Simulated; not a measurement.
Reactions of C2H3AlF2O, SMILES `FC1(F)O[CH]1[AlH2]`.

Gas-phase electronic energies from the program, PBE0-D4/def2-TZVP geometries. CCSD(T)/CBS adds triple-zeta CCSD(T) − MP2 to the extrapolated MP2 energy (def2 sets, frozen cores). This one scheme is used for every species, atoms too. Double bonds are as drawn, so ΔE can hold a change between cis and trans. Functionals use def2-TZVPP. B3LYP here is the variant with VWN-RPA as its local correlation; programs differ in this. Open shells (•) are unrestricted, without spin–orbit coupling. Spin–orbit coupling would lower the free atoms: a little for Al, C, F, O. One conformer a species, not always the lowest. Close contacts that the SMILES don't draw, and that count in the energies: Al···O 2.33 Å in `F[CH]1O[CH2][Al]1[F]`; Cl···Al 2.57 Å in `O[Si](F)([AlH2])CCl`.

```tsv
reaction	ωB97X-V (eV)	PBE-D4 (eV)	B2PLYP (eV)	B3LYP-D4 (eV)	CCSD(T)/CBS(def2) (eV)
`FC1(F)O[CH]1[AlH2]` + `O/C=N/[SiH3]` → `[AlH2][O]/C=N\[SiH3]` + `FC1(F)CO1`	-1.21	-1.11	-1.26	-1.25	-1.23
`FC1(F)O[CH]1[AlH2]` + `C#C[SiH2]F` → `C#C[SiH2][AlH2]` + `FC1OC1(F)F`	1.96	1.73	2.12	2.02	2.14
`FC1(F)O[CH]1[AlH2]` → `C[C]1(F)[O][Al]1[F]`	-3.22	-3.33	-3.50	-3.42	-3.55
`FC1(F)O[CH]1[AlH2]` + `BN` → `B[NH][AlH2]` + `FC1(F)CO1`	-0.83	-0.74	-0.85	-0.82	-0.84
`FC1(F)O[CH]1[AlH2]` + H–F → `FC1OC1(F)F` + `[AlH3]`	0.61	0.66	0.70	0.68	0.84
`FC1(F)O[CH]1[AlH2]` → `C=[C](O)[Al]([F])[F]`	-5.29	-5.30	-5.71	-5.64	-5.78
`FC1(F)O[CH]1[AlH2]` → `F[CH]1O[CH2][Al]1[F]`	-2.37	-2.47	-2.57	-2.54	-2.58
`FC1(F)O[CH]1[AlH2]` + `O[Si](F)(F)CCl` → `O[Si](F)([AlH2])CCl` + `FC1OC1(F)F`	2.17	1.91	2.35	2.25	2.36
`FC1(F)O[CH]1[AlH2]` → Al• + 2 C• + 2 F• + 3 H• + O•	34.15	35.25	33.42	33.65	33.85
`FC1(F)O[CH]1[AlH2]` + `NC(O)=S` → `NC(=S)[O][AlH2]` + `FC1(F)CO1`	-1.10	-1.02	-1.15	-1.16	-1.12
```

Largest T1 diagnostic: 0.018, for Al•.

Wall-clock times of runs on species here (2 to 11 atoms): PBE-D4/def2-TZVPP single point (18 runs), 0.2 to 5.5 s each; B3LYP-D4/def2-TZVPP single point (18 runs), 0.25 to 10 s each; PBE0-D4/def2-TZVP relaxation (18 runs), 0.76 s to 2.5 min each; PBE0-D4/def2-TZVP vibrational analysis (13 runs), 1.2 s to 4.8 min each. They ran on 2 to 4 threads of various Arm Neoverse and Intel Xeon processors (where recorded). Some hosts were shared, so the times are rough. The program was a development build.
